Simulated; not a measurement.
Results of a calculation; reference values are marked as such.
Q: The mean radii <r> (bohr) of the occupied orbitals of an atom or ion are listed with their occupations. Code: a radial shooting solver on a logarithmic mesh with Libxc functionals. Model: scalar-relativistic Kohn-Sham, PBE, spin-unpolarised, spherical densities, point nucleus.

orbital  occ.      <r>
1s          2  0.01299
2s          2  0.05446
2p          6  0.05125
3s          2   0.1390
3p          6   0.1433
3d         10   0.1300
4s          2   0.2781
4p          6   0.2923
4d          1   0.2893

Name the element and its charge.

A: Z = 95, americium, charge +58: Am58+ in [Kr] 4d1. The 1s radius gives Z: for a bare nucleus <r> = (2 gamma + 1)/(2Z) with gamma = sqrt(1 - (Z/c)^2), 0.01285 bohr for Z = 95, and screening makes it slightly larger (0.01299 here). The occupations add up to 37, and the charge is Z minus that.

Cost: the calculation behind this took 0.17 s (wall time) on one thread (processor not recorded).
